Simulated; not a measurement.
Program: an electronic-structure code.

Input file:

```yaml
crystal:
  lattice:
    - [8.434327, 0.0, 0.0]
    - [0.0, 8.434327, 0.0]
    - [0.0, 0.0, 8.434327]
  atoms:
    - { symbol: "N", position: [0.11194957, 0.77655244, 0.77398911] }
    - { symbol: "N", position: [0.2157657, 0.71117074, 0.82459477] }
    - { symbol: "N", position: [0.69104878, 0.58073547, 0.21308281] }
    - { symbol: "N", position: [0.81300933, 0.60515624, 0.24716253] }
    - { symbol: "N", position: [0.63078923, 0.27232793, 1.02407202] }
    - { symbol: "N", position: [0.53230301, 0.31707228, 1.10182096] }
    - { symbol: "N", position: [0.27124639, 0.73222676, 0.40151933] }
    - { symbol: "N", position: [0.26396287, 0.7858782, 0.27999177] }
    - { symbol: C, position: [0.84065684, 0.00437481, 0.62975168] }
    - { symbol: C, position: [0.74879546, 0.0064789, 0.47379141] }
    - { symbol: H, position: [0.76394428, -0.06128632, 0.71696561] }
    - { symbol: H, position: [0.97408331, -0.04939507, 0.62199292] }
    - { symbol: H, position: [0.83787736, 0.12905538, 0.66419054] }
    - { symbol: H, position: [0.68740202, 0.11143575, 0.45712229] }
    - { symbol: H, position: [0.80192807, 0.00736166, 0.35522158] }
    - { symbol: H, position: [0.64224083, -0.07825004, 0.50304934] }
    - { symbol: C, position: [0.01666057, 0.179112, 0.08382788] }
    - { symbol: C, position: [0.12796427, 0.34078434, 0.12767131] }
    - { symbol: H, position: [-0.1196111, 0.16923333, 0.11470844] }
    - { symbol: H, position: [0.05737063, 0.18467968, -0.03515224] }
    - { symbol: H, position: [0.08788709, 0.07046095, 0.12716781] }
    - { symbol: H, position: [0.25415524, 0.33791361, 0.09248347] }
    - { symbol: H, position: [0.07259747, 0.43648373, 0.15044121] }
    - { symbol: H, position: [0.17852968, 0.3275526, 0.25047816] }
    - { symbol: C, position: [0.25266405, 0.16224847, 0.54573054] }
    - { symbol: C, position: [0.20190388, 0.30405735, 0.64290789] }
    - { symbol: H, position: [0.21090837, 0.04545608, 0.54517967] }
    - { symbol: H, position: [0.24810043, 0.20014696, 0.42888882] }
    - { symbol: H, position: [0.38301538, 0.14487608, 0.53553129] }
    - { symbol: H, position: [0.29102978, 0.41436207, 0.62251588] }
    - { symbol: H, position: [0.07472513, 0.3288407, 0.64478678] }
    - { symbol: H, position: [0.2001337, 0.27482682, 0.77056927] }
    - { symbol: C, position: [0.75571833, 0.4759492, 0.59220375] }
    - { symbol: C, position: [0.56637146, 0.50096765, 0.63989645] }
    - { symbol: H, position: [0.77758923, 0.45225923, 0.48362391] }
    - { symbol: H, position: [0.82440392, 0.5964125, 0.60760533] }
    - { symbol: H, position: [0.79738662, 0.37491376, 0.67339412] }
    - { symbol: H, position: [0.51308729, 0.43787129, 0.74842999] }
    - { symbol: H, position: [0.52149489, 0.618142, 0.62846279] }
    - { symbol: H, position: [0.5291112, 0.43886751, 0.53646026] }
basis:
  ecutwfc: 420.0
kpoints:
  mp_grid: { grid: [1, 1, 1] }
hamiltonian:
  xc: pbe
  dispersion: d3bj
scf:
  occupations: { method: fermi_dirac, width: 0.05 }
  lower_state_search: "off"
  max_iter: 76
md:
  timestep: 0.5
  n_steps: 25
  ensemble: nvt_langevin
  temperature: 1500.0
  initial_velocities: maxwell_boltzmann
  seed: 145018
  masses: [{ species: H, mass: 2.014 }]
  temperature_schedule: [{ n_steps: 500, end_temperature: 100.0 }]
```

Run as:

```bash
$ dft run input.yaml --threads 1 --pin off --max-ram 3072MiB --backend cpu --events-out ev --progress --plain --runs-dir out
```

Problem. What happens when this is run?

Solution. The input was rejected before any iteration.

```
Error: invalid value for `md.temperature_schedule`: takes 500 steps (the sum of its n_steps), more than the run's md.n_steps: 25 — raise that, or shorten the schedule
```

The PBE-D3(BJ) dynamics run behind this (40 atoms in its input) lasted 0.07 s of wall time on one thread of AMD EPYC 7B13 (Zen 3), with a peak memory of 0.11 GiB. The host was shared, and the program was a development build.
